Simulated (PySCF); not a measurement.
Labels have come off several samples. The candidates:

A. SMILES C1P(C#C)CC1OC
B. `InChI=1S/C7H10F2/c1-2-3-4-5-6-7(8)9/h2,5-7H,1,3-4H2/b6-5-`
C. SMILES C(C(=C)C#N)(C)C
D. SMILES F[C@@H]1CCC2(CC2)[C@@H]1F
E. SMILES CP1(=O)C=CCC=C1

Spectrum 1. ¹H NMR (500 MHz, computed): δ 6.83 (m, 2H), 6.58 (m, 2H), 3.04 (m, 1H), 2.57 (m, 1H), 1.33 (m, 3H). ¹³C{¹H} NMR (computed): δ 147.3 (CH), 138.0 (CH), 33.6 (CH2), 21.5 (CH3).

Spectrum 2. ¹H NMR (500 MHz, computed): δ 4.69 (m, 1H), 3.40 (s, 3H), 2.43 (m, 2H), 2.37 (m, 1H), 2.04 (m, 2H). ¹³C{¹H} NMR (computed): δ 100.4 (CH), 92.9 (C), 80.9 (CH), 56.6 (CH3), 36.0 (CH2).

Spectrum 3. ¹H NMR (500 MHz, computed): δ 6.68 (m, 1H), 6.33 (m, 1H), 6.15 (m, 1H), 6.09 (m, 1H), 5.51 (m, 1H), 5.39 (m, 1H), 2.36 (m, 2H), 2.16 (m, 2H). ¹³C{¹H} NMR (computed): δ 145.9 (CH), 145.3 (CH), 134.5 (CH), 123.0 (CH2), 118.0 (CH), 37.0 (CH2), 32.8 (CH2).

Spectrum 4. ¹H NMR (500 MHz, computed): δ 5.20 (m, 1H), 4.82 (m, 1H), 2.61 (m, 1H), 2.11 (m, 1H), 1.64 (m, 1H), 1.54 (m, 1H), 1.38 (m, 1H), 0.69 (m, 1H), 0.61 (m, 1H), 0.47 (m, 1H). ¹³C{¹H} NMR (computed): δ 101.1 (CH), 97.7 (CH), 36.4 (CH2), 32.3 (CH2), 23.5 (C), 18.1 (CH2), 13.5 (CH2).

Spectrum 5. ¹H NMR (500 MHz, computed): δ 6.09 (m, 1H), 6.07 (m, 1H), 2.38 (sept, 1H), 1.24 (d, 6H). ¹³C{¹H} NMR (computed): δ 139.4 (C), 136.1 (CH2), 122.5 (C), 41.2 (CH), 24.0 (CH3).

PySCF 2.14 calculation with NMR shieldings at PBE0/pcSseg-1/GIAO and GFN2-xTB structure; gas phase, non-relativistic, a single conformation, rapidly exchanging positions averaged.

Referencing at the same level of theory: ¹H (σref 31.72), ¹³C (σref 186.93) vs TMS. Splittings of carbon signals by F and P are missing where no couplings were computed. Where no couplings were computed, multiplicities follow the n + 1 count of equivalent neighbours, and m marks all less simple cases (inequivalent or close neighbours, rings, F or P nearby). Shifts are as computed. Against solution values, carbons near 30 ppm lie about +3 ppm off and those near 130 ppm about +5 ppm. Of 1211 compounds with measured shifts, 218 miss one by over three times the rms of a fit or turn the order of signals round; such compounds aren't used in these exercises.

**Question.** Which spectrum belongs to which compound?

**Answer.** 1–E, 2–A, 3–B, 4–D, 5–C.

- Spectrum 1 (E): 4 ¹³C signals; δC 147.3 is an alkene CH; δC 138.0 is an alkene CH.
- Spectrum 2 (A): 5 ¹³C signals; δC 100.4 is a terminal alkyne carbon; δC 92.9 is an alkyne carbon.
- Spectrum 3 (B): 7 ¹³C signals; δC 145.9 is an alkene CH; δC 145.3 is an alkene CH.
- Spectrum 4 (D): 7 ¹³C signals; δC 101.1 is an sp3 CH bonded to F; δC 97.7 is an sp3 CH bonded to F.
- Spectrum 5 (C): 5 ¹³C signals; δC 139.4 is a fully substituted alkene carbon; δC 136.1 is a terminal =CH2 carbon.

Timing: 5 timed runs behind this (PBE0/pcSseg-1 NMR shielding; inputs of 16 to 19 atoms) took 17 to 75 s of wall time each (median 26 s), on one thread of various Arm Neoverse processors (where recorded). Some hosts were shared with other jobs.
